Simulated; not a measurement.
Results of a calculation; reference values are marked as such.
Question: These are the eigenvalues of the occupied orbitals of an atom or ion with whole-number occupations (eV). Code: a radial shooting solver on a logarithmic mesh with Libxc functionals. Model: Dirac Kohn-Sham, BLYP, spin-unpolarised, spherical densities, finite nucleus; Fermi nuclear charge, rms radius of each element as measured or else 0.836 A^(1/3) + 0.57 fm.

orbital  eigenvalue
1s1/2     -97402.35
2s1/2     -19059.27
2p1/2     -18403.16
2p3/2     -15803.88
3s1/2     -5938.498
3p1/2     -5643.308
3p3/2     -5048.471
3d3/2     -4569.384
3d5/2     -4444.213
4s1/2     -2534.901
4p1/2     -2404.699
4p3/2     -2224.859
4d3/2     -2016.854
4d5/2     -1979.947

Which element is it, and in what charge state? The configuration may be excited. Open shells, if any, fill j = l - 1/2 first.

Answer: Z = 85, astatine, charge +40: At40+ in [Kr] 4d9. The list shows which subshells hold electrons but not how many an open one holds; the 1s level, -3579.5 hartree, gives Z - s = 84.6 by -(Z - s)^2/2, which with screening and relativity narrows Z to a few neighbours, and the depths of the outer levels then fix element, charge and occupations together.

Run time: the run behind this took 0.1 s on one thread (processor not recorded).
